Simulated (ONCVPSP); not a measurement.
**Scattering properties, ONCV potential for lawrencium (Lr)**

Lr (Z = 103), optimised norm-conserving Vanderbilt (ONCV), made with ONCVPSP 4.0.1 (PBE, non-relativistic). Core [Xe] 4f14 5d10 6s2, reference 5f14 6p6 6d0.5 7s1.5 7p1. Waves: 7s: rc 3.10 bohr, ncon 4, nbas 8, qcut 1.6 1/bohr, 2 projectors, debl 0.4 Ha; 6p+7p: rc 2.50 bohr, ncon 4, nbas 8, qcut 5.3 1/bohr, 2 projectors; 6d: rc 3.20 bohr, ncon 4, nbas 8, qcut 4.4 1/bohr, 2 projectors, debl 4 Ha; 5f: rc 1.30 bohr, ncon 4, nbas 9, qcut 14.5 1/bohr, 1 projector. Local part: polynomial inside 1.25 bohr (lpopt 1, dvloc0 4 Ha). Core correction: Teter function, fcfact 3.25, rcfact 1.7.

The phase is arctan(r·R′/R) of the radial function R(r), unwrapped; energies in Ha, scanned from -3 to 5 Ha. A pole is an energy at which the radial function vanishes at the test radius. The pseudo phase is shifted by a multiple of π to meet the all-electron one at the reference energy, and phase errors are pseudo minus all-electron; the curves can meet again beyond the range given. Levels narrower than the energy grid can be missing from the lists of poles.

| channel | radius (bohr) | reference energy (Ha) | poles, all-electron | poles, pseudo | unbroken range about the reference energy with phases within 0.05 rad | phase error 1 Ha above the reference energy (rad) |
| --- | --- | --- | --- | --- | --- | --- |
| s | 3.15 | -0.17 | -1.71, 1.00, 4.62 | 1.08, 4.18 | -1.6 to 0.6 | +0.014 |
| p | 2.54 | -0.08 | -0.85, 3.26 | -0.85, 3.02, 4.96 | below 3.4 | -0.007 |
| d | 3.24 | -0.18 | 0.04, 2.29 | 0.04, 2.33 | below 0.7 | +0.132 |
| f | 1.32 | -0.92 | 0.09 | 0.12 | below 2.3 | +0.006 |

Note: ghosts flagged at negative energy: s at -98.3 eV; GHOST(+) flagged for s at 16.2 eV, d at 359.7 eV. A true bound ghost makes a file unfit for plane-wave use.

Phases in the p channel:

```
E (Ha)  all-electron  pseudo
 -2.98         1.342   1.342
 -2.76         1.325   1.325
 -2.54         1.304   1.304
 -2.32         1.275   1.275
 -2.10         1.234   1.234
 -1.88         1.168   1.168
 -1.66         1.038   1.038
 -1.44         0.640   0.640
 -1.22        -0.787  -0.787
 -1.00        -1.427  -1.427
 -0.78        -1.612  -1.612
 -0.56        -1.712  -1.712
 -0.34        -1.793  -1.793
 -0.12        -1.879  -1.879
  0.10        -1.992  -1.992
  0.32        -2.170  -2.171
  0.54        -2.506  -2.507
  0.76        -3.136  -3.141
  0.98        -3.797  -3.804
  1.20        -4.159  -4.166
  1.42        -4.344  -4.350
  1.64        -4.451  -4.457
  1.86        -4.521  -4.527
  2.08        -4.570  -4.577
  2.30        -4.608  -4.617
  2.52        -4.638  -4.649
  2.74        -4.663  -4.678
  2.96        -4.685  -4.705
  3.18        -4.705  -4.734
  3.40        -4.724  -4.769
  3.62        -4.743  -4.821
  3.84        -4.762  -4.943
  4.06        -4.782  -5.972
  4.28        -4.805  -7.608
  4.50        -4.832  -7.759
  4.72        -4.865  -7.816
  4.94        -4.910  -7.852
```

Timing: the ONCVPSP run behind this took 4.6 s on one thread (processor not recorded).
